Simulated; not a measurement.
Computed with an electronic-structure code on PBE0-D4/def2-TZVP structures; ΔE is electronic, products minus reactants. CCSD(T)/CBS is the MP2 limit (def2-TZVPP, def2-QZVPP) plus CCSD(T) − MP2 in def2-TZVPP, frozen cores. This one scheme is used for every species. DFT in def2-TZVPP. B3LYP here is the variant with VWN-RPA as its local correlation; programs differ in this. Each species was taken in one conformer, which may not be the lowest.

Consider the ligand exchange at the Si–Cl bond: `CN[SiH](S)Cl` + NH₃ → `CN[SiH](N)S` + HCl.

Question: Is it downhill or uphill in electronic energy at CCSD(T)/CBS, and by how much? (Estimate.)

Answer: the program gave: Uphill: ΔE = +45.2 kJ/mol.

Question: What do these levels give: r2SCAN-D4, PBE0-D4, ωB97X-V, ωB97M-V, PBE0, B3LYP, MP2/def2-TZVPP, CCSD(T)/def2-TZVPP, HF/def2-QZVPP, SCS-MP2/def2-QZVPP, MP2/CBS(def2), CCSD/CBS(def2)? (Best estimate.)

Answer: The calculation gave: r2SCAN-D4 47.2, PBE0-D4 48.2, ωB97X-V 45.6, ωB97M-V 45.8, PBE0 47.2, B3LYP 43.7, MP2/def2-TZVPP 45.6, CCSD(T)/def2-TZVPP 41.2, HF/def2-QZVPP 41.3, SCS-MP2/def2-QZVPP 45.3, MP2/CBS(def2) 49.6, CCSD/CBS(def2) 44.0 kJ/mol.

Largest T1 diagnostic among the species: 0.010.

Wall times of runs on species here (2 to 13 atoms): B97M-V/def2-TZVPP single point (2 runs), 0.7 to 1.2 s each on 2 threads; CCSD(T)/def2-TZVPP single point (4 runs), 0.25 s to 4.1 min each on 2 to 4 threads. They ran on AMD EPYC 7R13 or Arm Neoverse V1 (where recorded). Some hosts were shared with other jobs. The program was a development build.
